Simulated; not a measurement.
Reactions of `C[NH][GaH][SH]`.

Gas-phase electronic energies from the program, PBE0-D4/def2-TZVP geometries. CCSD(T)/CBS adds triple-zeta CCSD(T) − MP2 to the extrapolated MP2 energy (def2 sets, frozen cores). This one scheme is used for every species. Functionals use def2-TZVPP. For Ga outer-core shells are correlated without core-valence functions, which leaves a few kJ/mol of doubt a bond. Scalar relativity is left out up to krypton. One conformer a species, not always the lowest.

| reaction | B2PLYP (kJ/mol) | ωB97X-V (kJ/mol) | CCSD(T)/CBS(def2) (kJ/mol) |
| --- | --- | --- | --- |
| `C[NH][GaH][SH]` + H₂O → `[OH][GaH][SH]` + CH₃NH₂ | -23 | -22 | -13 |
| `C[NH][GaH][SH]` + CH₄ → `C[NH][GaH][CH3]` + H₂S | 109 | 107 | 105 |
| `C[NH][GaH][SH]` + `CCCCF` → `[F][GaH][SH]` + `CCCCNC` | -62 | -65 | -60 |
| `C[NH][GaH][SH]` + `NC=O` → `[SH][GaH2]` + `CNC(N)=O` | 24 | 14 | 28 |
| `C[NH][GaH][SH]` + `C1CO1` → `C[NH][GaH2]` + `SC1CO1` | 134 | 131 | 136 |
| `C[NH][GaH][SH]` + `CC(F)S` → `[SH][GaH][SH]` + `CNC(C)F` | -80 | -82 | -76 |

Largest T1 diagnostic: 0.016, for `NC=O`.

Wall times of runs on species here: PBE0-D4/def2-TZVP vibrational analysis (16 runs), 0.8 s to 4.3 min each. They ran on 2 to 4 threads of various AMD EPYC, Arm Neoverse and Intel Xeon processors (where recorded). Some shared hosts; development build.
